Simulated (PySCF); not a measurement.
These 4 structures share the formula C9H18Ge. Method used: PBE0-D3(BJ)/def2-SVP geometry optimisation, gas phase in PySCF. Energies are electronic, without zero-point or thermal terms, for one conformer each. No frequencies were run at this level. Point groups hold within 0.08 Å.

Question: Rank from lowest to highest electronic energy at this level (kcal/mol).
A. `[CH3:1][CH2:2][CH:3]([CH2:4][CH3:5])[GeH:6]1[CH2:7][CH:8]=[CH:9][CH2:10]1` with C1–C2–C3–C4 -178°, C2–C3–C4–C5 63°, C2–C3–Ge6–C7 -79°
B. `[CH3:1][C@@H:2]1[CH2:3][C@@H:4]1[C@H:5]1[CH2:6][CH2:7][CH2:8][CH2:9][GeH2:10]1` with C3–C4–C5–C6 81°, C1–C2–C3–C4 -113°, C2–C3–C4–C5 113°, C4–C5–C6–C7 -179°, C5–C6–C7–C8 -68°
C. `[CH2:1]=[CH:2][CH2:3][Ge@@H:4]1[CH2:5][CH2:6][C@:7]1([CH3:8])[CH2:9][CH3:10]` with C1–C2–C3–Ge4 102°, C2–C3–Ge4–C5 160°, C6–C7–C9–C10 -175°, C3–Ge4–C5–C6 -94°, Ge4–C5–C6–C7 -23°, C5–C6–C7–C8 -87°, C3–Ge4–C7–C6 91°
D. `[CH2:1]=[C:2]([CH3:3])[Ge@@H:4]1[CH2:5][CH2:6][C@H:7]([CH2:8][CH3:9])[CH2:10]1` with C1–C2–Ge4–C5 -127°, C6–C7–C8–C9 172°, C2–Ge4–C5–C6 -135°, Ge4–C5–C6–C7 39°, C5–C6–C7–C8 72°, C6–C7–C10–Ge4 35°

Answer: A (0.0), D (0.7), B (2.3), C (19.0).

As drawn, the highest has a four-membered ring, which the lowest lacks. Neighbours under 2.5 kcal/mol apart (CC[CH](CC)[GeH]1[CH2]C=C[CH2]1 and C=[C](C)[Ge@@H]1[CH2]C[C@H](CC)[CH2]1; C=[C](C)[Ge@@H]1[CH2]C[C@H](CC)[CH2]1 and C[C@@H]1C[C@@H]1[C@H]1CCC[CH2][GeH2]1) can change places with a better method, another conformer or zero-point energy.

```json
{"SMILES": "CC[CH](CC)[GeH]1[CH2]C=C[CH2]1", "E (Eh)": "-2429.60747", "E rel (kcal/mol)": "0.0", "dipole (D)": "0.77", "point group": "C1", "A, B, C (MHz)": "1523, 688.2, 530.9"}
{"SMILES": "C=[C](C)[Ge@@H]1[CH2]C[C@H](CC)[CH2]1", "E (Eh)": "-2429.60641", "E rel (kcal/mol)": "0.7", "dipole (D)": "0.77", "point group": "C1", "A, B, C (MHz)": "1390, 749.2, 590.9"}
{"SMILES": "C[C@@H]1C[C@@H]1[C@H]1CCC[CH2][GeH2]1", "E (Eh)": "-2429.60382", "E rel (kcal/mol)": "2.3", "dipole (D)": "0.65", "point group": "C1", "A, B, C (MHz)": "1576, 664.9, 523.9"}
{"SMILES": "C=C[CH2][Ge@@H]1[CH2]C[C@]1(C)CC", "E (Eh)": "-2429.57714", "E rel (kcal/mol)": "19.0", "dipole (D)": "0.50", "point group": "C1", "A, B, C (MHz)": "1259, 816.7, 595.2"}
```

How do the relative energies change in single points at B97-2/pcSseg-1 (no added dispersion term) on the same geometries?

```
                               SMILES  PBE0-D3(BJ)/def2-SVP (kcal/mol)  B97-2/pcSseg-1 (kcal/mol)  shift
       CC[CH](CC)[GeH]1[CH2]C=C[CH2]1                              0.0                        0.0    0.0
C=[C](C)[Ge@@H]1[CH2]C[C@H](CC)[CH2]1                              0.7                        1.4   +0.7
C[C@@H]1C[C@@H]1[C@H]1CCC[CH2][GeH2]1                              2.3                        6.4   +4.1
     C=C[CH2][Ge@@H]1[CH2]C[C@]1(C)CC                             19.0                       18.7   -0.3
```

Each column counts from its own lowest isomer. The order is unchanged; the largest shift is 4.1 kcal/mol.

Wall time of the runs with 28 atoms in the input: B97-2/pcSseg-1 NMR shielding (4 runs), 3.2 to 4.8 min each; PBE0-D3(BJ)/def2-SVP geometry optimisation (4 runs), 9.8 to 40 min each. They ran on one thread of AMD EPYC or Intel Xeon at 2.5 GHz. The times give a sense of scale, and aren't a controlled comparison. The hosts were shared with other jobs, which can slow a run.
